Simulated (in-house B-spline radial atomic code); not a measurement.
Successive ionisation energies of mendelevium; each step leads to the configuration of the next row (after the last: [Kr] 4d10 4f14 5s2 5p1/2(1)). Dirac energy differences include first-order Breit, QED and recoil terms. NIST's values go from ground level to ground level; the uncertainty of those that are theory runs from under 0.1 % in few-electron ions to several per cent in heavy many-electron ones. Computed with a B-spline radial code for spherical atoms: Dirac-Hartree-Fock, jj configuration that fills j = l - 1/2 first, finite nuclei.

A number in brackets counts the electrons of a j subshell.

```
  ion                         configuration  ionisation energy (eV)  tabulated value (eV)    tabulated kind  computed minus tabulated (eV)  highest orbital  largest mean radius (bohr)
Md30+                    [Xe] 4f14 5d3/2(3)                   920.8                   920  tabulated theory                            0.8            5d3/2                     0.62445
Md31+                    [Xe] 4f14 5d3/2(2)                   957.2                   958  tabulated theory                           -0.8            5d3/2                     0.61994
Md32+                    [Xe] 4f14 5d3/2(1)                   994.1                   994  tabulated theory                            0.1            5d3/2                     0.61551
Md33+                             [Xe] 4f14                  1162.7                  1160  tabulated theory                            2.7            5p3/2                     0.59168
Md34+  [Kr] 4d10 4f14 5s2 5p1/2(2) 5p3/2(3)                  1201.4                  1210  tabulated theory                           -8.6            5p3/2                     0.58801
Md35+  [Kr] 4d10 4f14 5s2 5p1/2(2) 5p3/2(2)                  1240.4                  1250  tabulated theory                           -9.6            5p3/2                     0.58474
Md36+  [Kr] 4d10 4f14 5s2 5p1/2(2) 5p3/2(1)                  1279.7                  1290  tabulated theory                          -10.3            5p3/2                     0.58152
Md37+           [Kr] 4d10 4f14 5s2 5p1/2(2)                  1451.3                  1430  tabulated theory                           21.3            5p1/2                     0.52506
```

Timing: 9 timed runs behind this took 0.88 to 1.9 s of wall time each (median 1.1 s), on one thread (processor not recorded).
